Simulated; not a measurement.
Geometry optimisation, DFT PBEsol, scalar-relativistic, plane waves, PAW.

The input (input.yaml):

```yaml
accuracy: low
crystal:
  lattice:
    - [6.626705, 0.0, 0.0]
    - [0.0, 6.626705, 0.0]
    - [0.0, 0.0, 6.626705]
  atoms:
    - { symbol: O, position: [0.9563711, 0.3291901, 0.5970682] }
    - { symbol: H, position: [0.9567637, 0.4435377, 0.5060326] }
    - { symbol: H, position: [0.9689807, 0.2135238, 0.5086074] }
    - { symbol: O, position: [0.791547, 0.2116158, 0.9751125] }
    - { symbol: H, position: [0.7591197, 0.1462816, 1.1017731] }
    - { symbol: H, position: [0.8910868, 0.1235113, 0.9143472] }
    - { symbol: O, position: [0.408808, 0.8070717, 0.5508253] }
    - { symbol: H, position: [0.2722321, 0.8281623, 0.5984197] }
    - { symbol: H, position: [0.4766722, 0.9329034, 0.5812198] }
    - { symbol: O, position: [0.2867867, 0.3684412, 0.2456355] }
    - { symbol: H, position: [0.405428, 0.382416, 0.3298491] }
    - { symbol: H, position: [0.1790372, 0.3412531, 0.3405769] }
    - { symbol: O, position: [0.659793, 0.7225445, 0.2748699] }
    - { symbol: H, position: [0.5137652, 0.7165611, 0.2766222] }
    - { symbol: H, position: [0.7011064, 0.595176, 0.3334656] }
    - { symbol: O, position: [0.2137901, 0.9990497, 1.0282574] }
    - { symbol: H, position: [0.2042467, 1.1110273, 0.9348072] }
    - { symbol: H, position: [0.2088755, 0.8808474, 0.9424258] }
    - { symbol: O, position: [0.3097432, 0.2055386, 0.6270894] }
    - { symbol: H, position: [0.2032487, 0.1195595, 0.5758106] }
    - { symbol: H, position: [0.2675428, 0.3403331, 0.5895054] }
    - { symbol: O, position: [0.684302, 0.8619414, 0.9049991] }
    - { symbol: H, position: [0.6292179, 0.8917274, 0.7729326] }
    - { symbol: H, position: [0.7330324, 0.7246798, 0.8928491] }
    - { symbol: Cl, position: [0.0534205, 0.8581608, 0.3778524] }
    - { symbol: H, position: [-0.0340347, 0.700328, 0.3089391] }
basis:
  ecutwfc: 420.0
kpoints:
  mp_grid: { grid: [1, 1, 1] }
hamiltonian:
  xc: pbesol
scf:
  occupations: { method: fermi_dirac, width: 0.02 }
  lower_state_search: "off"
relax:
  f_tol: 0.3
  max_steps: 15
  adjacent_minimum: "off"
```

Run as:

```bash
$ dft run input.yaml --threads 1 --pin off --max-ram 3072MiB --backend cpu --events-out ev --progress --plain --runs-dir out
```

Problem. Where does it end, and by what steps?

Solution. The run ended unconverged. Limits of this set-up: coarse k mesh, low accuracy level. After 14 steps the energy has fallen by 6.390 eV; H3 moved furthest, 1.48 Å. Joined: O13–H26 (2.05 → 1.14 Å).

```csv
step,energy less start (eV),largest force component (eV/Å),accepted
0,0.0000,1.489,yes
1,-1.0689,1.158,yes
2,-1.8175,2.098,yes
3,-2.5826,1.874,yes
4,-3.0596,1.649,yes
5,-3.5254,1.174,yes
6,-3.9760,1.408,yes
7,-4.4096,1.463,yes
8,-4.7857,1.261,yes
9,-5.2006,0.873,yes
10,-5.5018,0.932,yes
11,-5.7755,0.944,yes
12,-5.9844,1.254,yes
13,-6.1781,1.006,yes
14,-6.3904,0.507,yes
```

```xyz
26
Lattice="6.6267 0.0000 0.0000 0.0000 6.6267 0.0000 0.0000 0.0000 6.6267" Properties=species:S:1:pos:R:3
O 6.010 2.296 2.924
H 6.861 2.697 2.634
H 5.695 1.732 2.121
O 5.181 1.318 7.339
H 4.728 0.479 7.053
H 6.076 1.258 6.918
O 3.003 5.327 3.857
H 2.168 4.935 3.494
H 2.728 6.301 3.886
O 2.253 2.529 1.964
H 3.073 2.919 1.619
H 1.934 1.946 1.196
O 4.682 4.282 2.214
H 4.058 4.751 2.893
H 5.137 3.418 2.647
O 1.197 7.672 6.679
H 1.596 7.712 5.763
H 1.267 6.748 7.015
O 1.899 1.094 4.091
H 0.970 0.905 3.801
H 2.190 1.711 3.322
O 4.011 5.686 6.423
H 3.691 5.374 5.539
H 4.220 4.886 6.953
Cl 0.520 5.565 2.143
H -0.985 4.901 2.136
```

Time of the run: 52 s on 1 thread of Arm Neoverse N1, with other jobs on the host, peak memory 0.34 GiB.
